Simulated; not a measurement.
Neutral oganesson, 118 electrons, occupied as [Rn] 5f14 6d10 7s2 7p6 (a chosen configuration; the ground configuration is not known).

All-electron calculation, scalar-relativistic Kohn-Sham, r2SCAN, spin-polarised, spherical densities, finite nucleus; meta-GGA in the generalised Kohn-Sham scheme; Fermi nuclear charge, rms radius 6.14 fm (estimated from 0.836 A^(1/3) + 0.57 fm). Program: a radial shooting solver on a logarithmic mesh with Libxc functionals.

Energy parts (hartree):
| part | energy |
|---|---|
| total | -54164.4199 |
| kinetic | 75595.1598 |
| electron-nucleus | -147833.7331 |
| Hartree | 18828.9243 |
| exchange-correlation | -754.7710 |

Orbitals (lengths in bohr, moments of r in powers of bohr; <r^-3> diverges for s and p1/2; r(90%) holds 90 % of the orbital's charge):
| orbital | occ. | eigenvalue (hartree) | <r^2> | r(90%) | <r^-3> |
|---|---|---|---|---|---|
| 1s | 2 | -8191.759 | 0.0001153 | 0.0170 | - |
| 2s | 2 | -1717.057 | 0.001663 | 0.0591 | - |
| 2p | 6 | -1234.833 | 0.001858 | 0.0640 | 151100 |
| 3s | 2 | -467.5331 | 0.01097 | 0.144 | - |
| 3p | 6 | -339.6600 | 0.01389 | 0.164 | 40800 |
| 3d | 10 | -270.6039 | 0.01203 | 0.157 | 3266 |
| 4s | 2 | -138.1270 | 0.04894 | 0.298 | - |
| 4p | 6 | -96.81428 | 0.06449 | 0.343 | 12150 |
| 4d | 10 | -70.51485 | 0.06992 | 0.363 | 925.0 |
| 4f | 14 | -47.26076 | 0.06242 | 0.353 | 216.3 |
| 5s | 2 | -38.27611 | 0.1862 | 0.573 | - |
| 5p | 6 | -24.43158 | 0.2566 | 0.675 | 3578 |
| 5d | 10 | -14.61935 | 0.3239 | 0.767 | 247.0 |
| 5f | 14 | -5.77243 | 0.4304 | 0.908 | 45.67 |
| 6s | 2 | -8.24714 | 0.7215 | 1.13 | - |
| 6p | 6 | -4.19888 | 1.121 | 1.41 | 828.2 |
| 6d | 10 | -1.36083 | 1.917 | 1.89 | 41.24 |
| 7s | 2 | -1.05043 | 3.639 | 2.58 | - |
| 7p | 6 | -0.27200 | 8.197 | 3.96 | 95.56 |

The highest occupied level is 7p at -7.402 eV. Summed over all electrons, <r^2> = 97.27 bohr^2, which gives a Langevin (diamagnetic) susceptibility term of -77 x 10^-6 cm^3/mol. The density falls to 0.001 e/bohr^3 at r = 4.76 bohr. The electron density at the nucleus is 7.182e+07 e/bohr^3 (large components only).

The calculation behind this took 0.31 s (wall time) on one thread (processor not recorded).
